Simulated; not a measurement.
Values are calculated unless marked as measured or tabulated.
Problem. The neptunium ion Np5+ is in [Rn] 5f(5/2: 2, 7/2: 0). Level of theory: Dirac Kohn-Sham, BLYP, spin-unpolarised, spherical densities, finite nucleus; Fermi nuclear charge, rms radius of each element as measured or else 0.836 A^(1/3) + 0.57 fm (a radial shooting solver on a logarithmic mesh with Libxc functionals). Sub-shells are occupied by j as written (lower j first in brackets). One electron is removed from 6p1/2, 6p3/2, 5f5/2, 6s1/2 in turn, with full relaxation. Which removal costs least, and what does each cost?

Solution. 5f5/2 65.580 eV; 6p3/2 76.438 eV; 6p1/2 88.509 eV; 6s1/2 108.64 eV. The 5f5/2 electron leaves first.

Time and hardware: 5 timed runs behind this took 0.26 s of wall time each, on one thread (processor not recorded).
